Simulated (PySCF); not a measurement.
## Vertical ionisation from total energies

System: diethylberyllium, Be(C₂H₅)₂ (C₄H₁₀Be), singlet, at a GFN2-xTB geometry (such geometries of metal compounds can be far from the true shape). Level: HF/STO-3G in PySCF. Sums are taken with unrounded values, so a last digit can differ.

Total energies at one geometry, open shells unrestricted:

| state | E (Eh) |
|---|---|
| charge +0, multiplicity 1 | -169.88932 |
| charge +1, multiplicity 2 | -169.57920 |
| charge +0, multiplicity 3 | -169.62820 |

The neutral's highest filled level lies at -9.42 eV.

Q: Work out the vertical ionisation energy, the singlet-triplet gap and compare with the orbital energy.

A: IP = E(+1) - E(0) = 0.31012 Eh × 27.2114 eV/Eh = 8.44 eV. The triplet lies 0.26113 Eh = 7.11 eV above the singlet. The orbital estimate -ε(HOMO) = 9.42 eV lies 0.98 eV above this method's own energy difference, as frozen orbitals leave out the cation's relaxation. All are values of this method in this basis, for the states on which the SCF converged; none is measured.
